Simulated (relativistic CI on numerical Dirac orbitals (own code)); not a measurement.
## Lr49+: q coefficients and field-shift factors

Calculated at this level of theory: Dirac-Coulomb-Breit CI, orbitals from a KLI potential per configuration, derivatives by finite differences, unscaled Slater integrals, QED left out (own radial code, finite nucleus).

CI space (outside the closed core [Ar] 3d10 4p6 4d10): 4s²4f⁸, 4s4f⁹, 4f¹⁰. Levels of other configurations are missing.

With x = (α/α₀)² − 1 an excitation energy changes as ω = ω₀ + qx; K = 2q/ω₀ is the relative enhancement. Terms are leading LS components, so labels can repeat. The field-shift factor is F = δν/δ⟨r²⟩ for the transition from the lowest level.

Lowest level 4s²4f⁸ ⁵G6.

```tsv
Level	ω₀ (cm⁻¹)	q (cm⁻¹)	F (GHz/fm²)
4s²4f⁸ ³F4	15375	-3067	-0.0326
4s²4f⁸ ³P2	65151	10130	4.15
4s²4f⁸ ³P0	131653	54230	14.1
4s²4f⁸ ⁷F5	157490	194000	39
4s²4f⁸ ⁷F6	164674	174900	36.2
4s²4f⁸ ⁷F3	174055	194100	39.6
4s²4f⁸ ⁵D4	198804	175900	37.7
4s²4f⁸ ³M10	202701	165700	37.1
4s²4f⁸ ⁵D1	203686	205900	42.7
4s²4f⁸ ³I7	210421	171400	37.8
4s²4f⁸ ³K8	227831	172400	38.9
4s²4f⁸ ³G5	232587	179000	39.8
4s²4f⁸ ³L9	236511	171100	39.3
```

At this charge energies of transitions that change n are usually good to better than 1 %, and those within a shell (Δn = 0) to a few per cent.

(1) Which transition from the lowest level has the largest |K|?

## Answers

(1) 4s²4f⁸ ⁷F5 at 157490 cm⁻¹, K = 2.46.
